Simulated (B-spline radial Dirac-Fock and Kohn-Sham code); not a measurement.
## 3d3/2 emission of Sg⁵⁺

System: seaborgium as Sg⁵⁺ in the configuration 1s2 2s2 2p6 3s2 3p6 3d10 4s2 4p6 4d10 4f14 5s2 5p6 5d10 5f14 6s2 6p6 6d1 (predicted ground configuration).

Method: one-electron (LDA, Dirac) transition rates at Dirac-Fock energies. Computed with a B-spline atomic structure program.

```
       line  multipole  energy (eV)  width (meV)  share (%)
Mζ2 (M4-N2)         E1       3416.2         18.6       3.98
      M4-N3         E1       3947.0         1.30      0.277
 Mβ (M4-N6)         E1       4848.1          387       82.6
      M4-O2         E1       5132.0         4.73       1.01
      M4-O3         E1       5274.1        0.336     0.0717
      M4-P2         E1       5577.4        0.921      0.197
      M4-O6         E1       5605.9         55.3       11.8
```

The listed lines hold 99.9 % of the radiative rate. The radiative width is 0.468 eV in the length form and 0.472 eV in the velocity form; the two differ because the transition energies are not eigenvalue differences of the potential that gave the orbitals.
